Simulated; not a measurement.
Values are calculated unless marked as measured or tabulated.
Q: These are the eigenvalues of the occupied orbitals of an atom or ion with whole-number occupations (eV). Code: a radial shooting solver on a logarithmic mesh with Libxc functionals. Model: Dirac Kohn-Sham, PBE, spin-unpolarised, spherical densities, point nucleus.

orbital  eigenvalue
1s1/2     -153849.6
2s1/2     -30054.45
2p1/2     -29055.04
2p3/2     -22208.72
3s1/2     -7847.107
3p1/2     -7398.400
3p3/2     -5774.454
3d3/2     -5108.046
3d5/2     -4804.621
4s1/2     -2125.735
4p1/2     -1918.175
4p3/2     -1471.491
4d3/2     -1155.987
4d5/2     -1078.407
4f5/2     -662.7032
4f7/2     -640.7773
5s1/2     -498.4052
5p1/2     -411.6950
5p3/2     -293.0951
5d3/2     -169.3069
5d5/2     -152.0091
6s1/2      -72.4053
6p1/2      -46.1250
6p3/2      -27.6207
5f5/2      -14.7740
5f7/2      -12.1233
7s1/2       -6.1014
7p1/2       -2.3820

Which element is it, and in what charge state? The configuration may be excited. Open shells, if any, fill j = l - 1/2 first.

A: Z = 103, lawrencium, charge 0: Lr in [Rn] 5f14 7s2 7p1. The list shows which subshells hold electrons but not how many an open one holds; the 1s level, -5653.9 hartree, gives Z - s = 106.3 by -(Z - s)^2/2, which with screening and relativity narrows Z to a few neighbours, and the depths of the outer levels then fix element, charge and occupations together.

Time and hardware: the calculation behind this took 0.33 s of wall time on one thread (processor not recorded).
